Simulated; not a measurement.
Kinetic energies: the exact non-interacting value of the Kohn-Sham orbitals and orbital-free approximations, in hartree. Species: Yb+ [Xe] 4f14 6s1; Og [Rn] 5f14 6d10 7s2 7p6; Ac2+ [Rn] 7s1. Calculated with a radial shooting solver on a logarithmic mesh with Libxc functionals: non-relativistic Kohn-Sham, exchange-only LDA, spin-polarised, spherical densities, point nucleus. Every spin shell is full or empty, so the densities are truly spherical. Functionals are evaluated on that one density, not self-consistently.

[
 {"functional": "exact", "Yb+": "13380.7", "Og": "46303.5", "Ac2+": "23706.6"},
 {"functional": "Thomas-Fermi", "Yb+": "12726", "Og": "44415", "Ac2+": "22652"},
 {"functional": "von Weizsacker", "Yb+": "4958.9", "Og": "14373", "Ac2+": "8092.2"},
 {"functional": "TF + vW", "Yb+": "17685", "Og": "58788", "Ac2+": "30745"},
 {"functional": "TF + vW/9", "Yb+": "13277", "Og": "46012", "Ac2+": "23552"},
 {"functional": "TF + vW/5", "Yb+": "13718", "Og": "47289", "Ac2+": "24271"},
 {"functional": "APBEK", "Yb+": "13377", "Og": "46320", "Ac2+": "23720"},
 {"functional": "revAPBEK", "Yb+": "13397", "Og": "46371", "Ac2+": "23751"},
 {"functional": "Perdew 92", "Yb+": "13278", "Og": "46015", "Ac2+": "23553"},
 {"functional": "Thakkar", "Yb+": "13272", "Og": "45890", "Ac2+": "23518"},
 {"functional": "Pearson", "Yb+": "13254", "Og": "45959", "Ac2+": "23518"},
 {"functional": "LKT", "Yb+": "15612", "Og": "52666", "Ac2+": "27330"},
 {"functional": "DePristo-Kress", "Yb+": "13346", "Og": "46203", "Ac2+": "23662"}
]

Time and hardware: 3 timed runs behind this needed 0.43 to 0.51 s of wall time each, on one thread (processor not recorded).
